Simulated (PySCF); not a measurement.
r2SCAN on Po (polonium, neutral), [Xe] 4f14 5d10 6s1 6p4 6d1, one real determinant (an excited configuration). Calculation: PySCF 2.14, in aug-cc-pwCVDZ-PP with ECP60MDF (6s5p4d1f, 48 functions); scalar relativity through the core potential.

```
cycle= 1 E= -237.211947463611  delta_E= -0.00709  |g|= 0.0169  |ddm|= 0.549
cycle= 2 E= -237.212068375048  delta_E= -0.000121  |g|= 0.0146  |ddm|= 0.101
cycle= 3 E= -237.212133168506  delta_E= -6.48e-05  |g|= 0.000949  |ddm|= 0.0327
cycle= 4 E= -237.212135054904  delta_E= -1.89e-06  |g|= 0.00035  |ddm|= 0.00688
cycle= 5 E= -237.212135233069  delta_E= -1.78e-07  |g|= 4.45e-05  |ddm|= 0.00227
cycle= 6 E= -237.212135239137  delta_E= -6.07e-09  |g|= 7.75e-06  |ddm|= 0.000302
cycle= 7 E= -237.212135239275  delta_E= -1.37e-10  |g|= 1.07e-06  |ddm|= 7e-05
converged SCF energy = -237.212135239275  <S^2> = 6.007252  2S+1 = 5.0029
```

Highest occupied orbital energy: 0.659 eV; ⟨L²⟩ = 8.00; populations by l: s 3.00, p 10.00, d 11.00, f 0.00.

Can this result be used?

Not for this state. The run converged. ⟨L²⟩ = 8.00 against 12 for a pure F term, so this real determinant mixes terms. Energies and moments cover only the electrons outside the core potential. Spin-orbit coupling is strong in this species (close to jj coupling), so the high-spin LS determinant is a model state, not a physical level. The outer electron is Rydberg-like, and this basis confines it to a smaller radius and binds it less than a complete one would. At r2SCAN the highest occupied level has a positive energy, so only the finite basis holds that electron; for this excited configuration the basis is too tight for the outer shell.
